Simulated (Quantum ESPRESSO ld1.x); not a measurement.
Input (ld1.x (Quantum ESPRESSO 7.5)):

```
 &input
    zed=84.0,
    iswitch=1,
    rel=2,
    dft='HCTH',
    config='[Xe] 4f14 5d10 6s1 6p2 5f1 7s0 6d0 7p0 6f0',
    rel_dist='energy',
    verbosity='high',
    lsmall=.true.,
    prefix='ld1',
    max_out_wfc=37,
    file_charge='ld1.rho',
 /
```

Command: `OMP_NUM_THREADS=1 ld1.x < ld1.in > ld1.out`

Output (excerpt):

```
     Program LD1 v.7.5 starts

     --------------------------- All-electron run ----------------------------

     dirac relativistic calculation

     atomic number is 84.00
     dft =HCTH   lsd =0 sic =0 latt =0  beta=0.20 tr2=1.0E-14
     Exchange-correlation= HCTH
                           (   0   0   5   5   0   0   0)
     mesh =2131 r(mesh) = 100.40211 a.u. xmin = -8.00 dx = 0.00800
     1 Ry =  13.60569312 eV, c = 137.03599908

     n l j   nl                  e(Ry)          e(Ha)          e(eV)
     Spin orbit split results
     1 0 0.5 1S 1( 2.00)   -6843.852937536   -3421.926468768 -93115.3628470
     2 0 0.5 2S 1( 2.00)   -1236.486959294    -618.243479647 -16823.2621187
     2 1 0.5 2P 1( 2.00)   -1188.684526763    -594.342263382 -16172.8768912
     2 1 1.5 2P 1( 4.00)   -1008.158337436    -504.079168718 -13716.6929585
     3 0 0.5 3S 1( 2.00)    -301.554836059    -150.777418030  -4102.8625592
     3 1 0.5 3P 1( 2.00)    -279.946809565    -139.973404782  -3808.8703817
     3 1 1.5 3P 1( 4.00)    -239.356503316    -119.678251658  -3256.6111311
     4 0 0.5 4S 1( 2.00)     -71.492089119     -35.746044560   -972.6994253
     4 1 0.5 4P 1( 2.00)     -62.053105336     -31.026552668   -844.2755085
     4 1 1.5 4P 1( 4.00)     -51.959091340     -25.979545670   -706.9394517
     3 2 1.5 3D 1( 4.00)    -204.146605751    -102.073302875  -2777.5560699
     3 2 2.5 3D 1( 6.00)    -195.559422353     -97.779711177  -2660.7214878
     5 0 0.5 5S 1( 2.00)     -14.327361915      -7.163680957   -194.9336895
     5 1 0.5 5P 1( 2.00)     -10.994607316      -5.497303658   -149.5892532
     5 1 1.5 5P 1( 4.00)      -8.979490332      -4.489745166   -122.1721899
     4 2 1.5 4D 1( 4.00)     -36.647828101     -18.323914050   -498.6191028
     4 2 2.5 4D 1( 6.00)     -34.759914577     -17.379957288   -472.9327307
     4 3 2.5 4F 1( 6.00)     -14.798144123      -7.399072061   -201.3390077
     4 3 3.5 4F 1( 8.00)     -14.354581600      -7.177290800   -195.3040322
     5 2 1.5 5D 1( 4.00)      -4.267409577      -2.133704789    -58.0610651
     5 2 2.5 5D 1( 6.00)      -4.006379108      -2.003189554    -54.5095647
     6 0 0.5 6S 1( 1.00)      -2.722935856      -1.361467928    -37.0474296
     6 1 0.5 6P 1( 2.00)      -1.929704213      -0.964852107    -26.2549633
     6 1 1.5 6P 1( 0.00)      -1.670516836      -0.835258418    -22.7285394
     5 3 2.5 5F 1( 1.00)      -0.499124723      -0.249562362     -6.7909378
     5 3 3.5 5F 1( 0.00)      -0.496458076      -0.248229038     -6.7546562
     7 0 0.5 7S 1( 0.00)      -0.890026446      -0.445013223    -12.1094267
     6 2 1.5 6D 1( 0.00)      -0.828698997      -0.414349498    -11.2750242
     6 2 2.5 6D 1( 0.00)      -0.808468574      -0.404234287    -10.9997753
     7 1 0.5 7P 1( 0.00)      -0.693810182      -0.346905091     -9.4397684
     7 1 1.5 7P 1( 0.00)      -0.640348340      -0.320174170     -8.7123830
     6 3 2.5 6F 1( 0.00)      -0.282410433      -0.141205216     -3.8423897
     6 3 3.5 6F 1( 0.00)      -0.280591192      -0.140295596     -3.8176376
     Averaged results
     1 0     1S 1( 2.00)   -6843.852937536   -3421.926468768 -93115.3628470
     2 0     2S 1( 2.00)   -1236.486959294    -618.243479647 -16823.2621187
     2 1     2P 1( 6.00)   -1068.333733879    -534.166866939 -14535.4209361
     3 0     3S 1( 2.00)    -301.554836059    -150.777418030  -4102.8625592
     3 1     3P 1( 6.00)    -252.886605399    -126.443302700  -3440.6975480
     4 0     4S 1( 2.00)     -71.492089119     -35.746044560   -972.6994253
     4 1     4P 1( 6.00)     -55.323762672     -27.661881336   -752.7181373
     3 2     3D 1(10.00)    -198.994295712     -99.497147856  -2707.4553207
     5 0     5S 1( 2.00)     -14.327361915      -7.163680957   -194.9336895
     5 1     5P 1( 6.00)      -9.651195993      -4.825597997   -131.3112110
     4 2     4D 1(10.00)     -35.515079986     -17.757539993   -483.2072795
     4 3     4F 1(14.00)     -14.544679824      -7.272339912   -197.8904503
     5 2     5D 1(10.00)      -4.110791296      -2.055395648    -55.9301649
     6 0     6S 1( 1.00)      -2.722935856      -1.361467928    -37.0474296
     6 1     6P 1( 2.00)      -1.756912628      -0.878456314    -23.9040141
     5 3     5F 1( 1.00)      -0.497600925      -0.248800462     -6.7702055
     7 0     7S 1( 0.00)      -0.890026446      -0.445013223    -12.1094267
     6 2     6D 1( 0.00)      -0.816560743      -0.408280372    -11.1098749
     7 1     7P 1( 0.00)      -0.658168954      -0.329084477     -8.9548448
     6 3     6F 1( 0.00)      -0.281370866      -0.140685433     -3.8282457

     final scf error:  7.2E-15 reached in  38 iterations

     Etot =  -44517.733365 Ry,  -22258.866682 Ha, -605694.618694 eV

     Ekin =   52318.914560 Ry,   26159.457280 Ha,  711835.096028 eV
     Encl = -112943.887978 Ry,  -56471.943989 Ha,-1536679.879943 eV
     Eh   =   16946.873898 Ry,    8473.436949 Ha,  230573.965644 eV
     Exc  =    -839.633844 Ry,    -419.816922 Ha,  -11423.800424 eV

     normalization and overlap integrals

     s(1S/1S) =  1.000000  <r> =   0.0155  <r2> =    0.0003  r(max) =   0.0095
     LC norm =  0.89661106 + SC norm =  0.10338894 =  1.00000000
     s(2S/2S) =  1.000000  <r> =   0.0646  <r2> =    0.0050  r(max) =   0.0553
     LC norm =  0.97604710 + SC norm =  0.02395290 =  1.00000000
     s(2P/2P) =  1.000000  <r> =   0.0529  <r2> =    0.0035  r(max) =   0.0408
     LC norm =  0.97595593 + SC norm =  0.02404407 =  1.00000000
     s(2P/2P) =  1.000000  <r> =   0.0621  <r2> =    0.0047  r(max) =   0.0483
     LC norm =  0.97900313 + SC norm =  0.02099687 =  1.00000000
     s(3S/3S) =  1.000000  <r> =   0.1681  <r2> =    0.0325  r(max) =   0.1565
     LC norm =  0.99190355 + SC norm =  0.00809645 =  1.00000000
     s(3P/3P) =  1.000000  <r> =   0.1586  <r2> =    0.0294  r(max) =   0.1456
     LC norm =  0.99195506 + SC norm =  0.00804494 =  1.00000000
     s(3P/3P) =  1.000000  <r> =   0.1753  <r2> =    0.0357  r(max) =   0.1616
     LC norm =  0.99284620 + SC norm =  0.00715380 =  1.00000000
     s(4S/4S) =  1.000000  <r> =   0.3696  <r2> =    0.1544  r(max) =   0.3511
     LC norm =  0.99717523 + SC norm =  0.00282477 =  1.00000000
     s(4P/4P) =  1.000000  <r> =   0.3701  <r2> =    0.1560  r(max) =   0.3483
     LC norm =  0.99727219 + SC norm =  0.00272781 =  1.00000000
     s(4P/4P) =  1.000000  <r> =   0.4049  <r2> =    0.1863  r(max) =   0.3803
     LC norm =  0.99761771 + SC norm =  0.00238229 =  1.00000000
     s(3D/3D) =  1.000000  <r> =   0.1520  <r2> =    0.0271  r(max) =   0.1251
     LC norm =  0.99295064 + SC norm =  0.00704936 =  1.00000000
     s(3D/3D) =  1.000000  <r> =   0.1570  <r2> =    0.0288  r(max) =   0.1291
     LC norm =  0.99318541 + SC norm =  0.00681459 =  1.00000000
     s(5S/5S) =  1.000000  <r> =   0.8082  <r2> =    0.7315  r(max) =   0.7506
     LC norm =  0.99920461 + SC norm =  0.00079539 =  1.00000000
     s(5P/5P) =  1.000000  <r> =   0.8568  <r2> =    0.8264  r(max) =   0.7876
     LC norm =  0.99929293 + SC norm =  0.00070707 =  1.00000000
     s(5P/5P) =  1.000000  <r> =   0.9434  <r2> =    1.0020  r(max) =   0.8600
     LC norm =  0.99940356 + SC norm =  0.00059644 =  1.00000000
     s(4D/4D) =  1.000000  <r> =   0.4072  <r2> =    0.1915  r(max) =   0.3683
     LC norm =  0.99781811 + SC norm =  0.00218189 =  1.00000000
     s(4D/4D) =  1.000000  <r> =   0.4182  <r2> =    0.2017  r(max) =   0.3803
     LC norm =  0.99790572 + SC norm =  0.00209428 =  1.00000000
     s(4F/4F) =  1.000000  <r> =   0.4246  <r2> =    0.2145  r(max) =   0.3319
     LC norm =  0.99825875 + SC norm =  0.00174125 =  1.00000000
     s(4F/4F) =  1.000000  <r> =   0.4306  <r2> =    0.2205  r(max) =   0.3373
     LC norm =  0.99829440 + SC norm =  0.00170560 =  1.00000000
     s(5D/5D) =  1.000000  <r> =   1.1361  <r2> =    1.4805  r(max) =   0.9774
     LC norm =  0.99958759 + SC norm =  0.00041241 =  1.00000000
     s(5D/5D) =  1.000000  <r> =   1.1730  <r2> =    1.5791  r(max) =   1.0092
     LC norm =  0.99961143 + SC norm =  0.00038857 =  1.00000000
     s(6S/6S) =  1.000000  <r> =   1.9355  <r2> =    4.1909  r(max) =   1.7388
     LC norm =  0.99984528 + SC norm =  0.00015472 =  1.00000000
     s(6P/6P) =  1.000000  <r> =   2.2355  <r2> =    5.6201  r(max) =   1.9762
     LC norm =  0.99988537 + SC norm =  0.00011463 =  1.00000000
     s(6P/6P) =  1.000000  <r> =   2.4784  <r2> =    6.9010  r(max) =   2.1928
     LC norm =  0.99990618 + SC norm =  0.00009382 =  1.00000000
     s(5F/5F) =  1.000000  <r> =   4.1898  <r2> =   21.2631  r(max) =   3.4048
     LC norm =  0.99996949 + SC norm =  0.00003051 =  1.00000000
     s(5F/5F) =  1.000000  <r> =   4.2394  <r2> =   21.7070  r(max) =   3.4597
     LC norm =  0.99997071 + SC norm =  0.00002929 =  1.00000000
     s(7S/7S) =  1.000000  <r> =   4.4415  <r2> =   21.9240  r(max) =   4.1255
     LC norm =  0.99996518 + SC norm =  0.00003482 =  1.00000000
     s(6D/6D) =  1.000000  <r> =   3.7012  <r2> =   15.5185  r(max) =   3.1683
     LC norm =  0.99995770 + SC norm =  0.00004230 =  1.00000000
     s(6D/6D) =  1.000000  <r> =   3.7982  <r2> =   16.3256  r(max) =   3.2713
     LC norm =  0.99995943 + SC norm =  0.00004057 =  1.00000000
     s(7P/7P) =  1.000000  <r> =   5.2040  <r2> =   30.1225  r(max) =   4.8802
     LC norm =  0.99997338 + SC norm =  0.00002662 =  1.00000000
     s(7P/7P) =  1.000000  <r> =   5.5909  <r2> =   34.7379  r(max) =   5.2866
     LC norm =  0.99997615 + SC norm =  0.00002385 =  1.00000000
     s(6F/6F) =  1.000000  <r> =   8.2041  <r2> =   80.3851  r(max) =   8.6122
     LC norm =  0.99998124 + SC norm =  0.00001876 =  1.00000000
     s(6F/6F) =  1.000000  <r> =   8.2558  <r2> =   81.3619  r(max) =   8.6814
     LC norm =  0.99998180 + SC norm =  0.00001820 =  1.00000000

     LC charge = 81.40745172 + SC charge =  0.59254828 = 82.00000000

     ------------------------ End of All-electron run ------------------------
```

Run on one thread of a shared host, so times are rough (Intel(R) Xeon(R) Processor @ 2.60GHz): 0.91 s of CPU time, 1.6 s wall, 38 iterations on 2131 mesh points.
